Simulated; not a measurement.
Reactions of H₄MgOSSi, SMILES `[SiH3][O][Mg][SH]`.

Isolated molecules relaxed with PBE0-D4/def2-TZVP; ΔE leaves out vibrations. CBS: MP2 limit from def2 TZ/QZ plus the TZ coupled-cluster correction, frozen cores. This one scheme is used for every species. Functionals use def2-TZVPP. For Mg outer-core shells are correlated without core-valence functions, which leaves a few kJ/mol of doubt a bond. One conformer a species, not always the lowest.

```tsv
reaction	CCSD/CBS(def2) (kJ/mol)	r2SCAN-D4 (kJ/mol)	B97M-V (kJ/mol)	LDA (SPW92) (kJ/mol)	CCSD(T)/CBS(def2) (kJ/mol)
`[SiH3][O][Mg][SH]` + `[CH3][Al]([NH2])[OH]` → `[NH2][Mg][O][SiH3]` + `[CH3][Al]([OH])[SH]`	50	48	51	46	48
`[SiH3][O][Mg][SH]` + H₂O → `[OH][Mg][SH]` + `O[SiH3]`	41	35	38	30	41
`[SiH3][O][Mg][SH]` + `OBCl` → `[SiH3]OBCl` + `[OH][Mg][SH]`	38	38	42	37	38
`[SiH3][O][Mg][SH]` + `[CH2]1[NH][AlH]1` → `[SiH3][N]1[CH2][AlH]1` + `[OH][Mg][SH]`	54	50	53	46	52
```

Largest T1 diagnostic: 0.015, for `[CH2]1[NH][AlH]1`.

Wall-clock times of runs on species here (3 to 10 atoms): PBE0-D4/def2-TZVPP single point (11 runs), 0.2 to 5.5 s each; PBE0-D4/def2-TZVP vibrational analysis (11 runs), 0.8 s to 3.4 min each. They ran on 2 threads of Arm Neoverse V1 or Arm Neoverse V2 (where recorded). Some hosts were shared, and the program was a development build.
